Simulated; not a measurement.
Trial structure: CrO, multiplicity 3.

```xyz
2

Cr    -0.0095     0.0213    -0.9123
O      0.0095    -0.0213     0.9123
```
Charge 0, spin multiplicity 3.

Question: Where does a relaxation with r2SCANh/def2-TZVP, unrestricted take it?

Answer: After 6 energy evaluations the energy has fallen by 15.8 kcal/mol and the intended bonds are there. The end point (C∞v): minimum.

Final geometry:
```xyz
2

Cr    -0.0082     0.0183    -0.7857
O      0.0082    -0.0183     0.7857
```

At this level the state lies 27.4 kcal/mol above the end found at multiplicity 5. <S²> is 2.91 against 2.00 for a pure state, so the energy is that of a mixture of spin states. Bonds are judged by distance (1.2 times the sum of covalent radii, 1.32 for bridging hydrogen, 1.5 where pieces are held stiffly; atoms across a flat four-ring of two O, N, S or halogen bridges, and doubly bridged s-block atoms, are not joined).
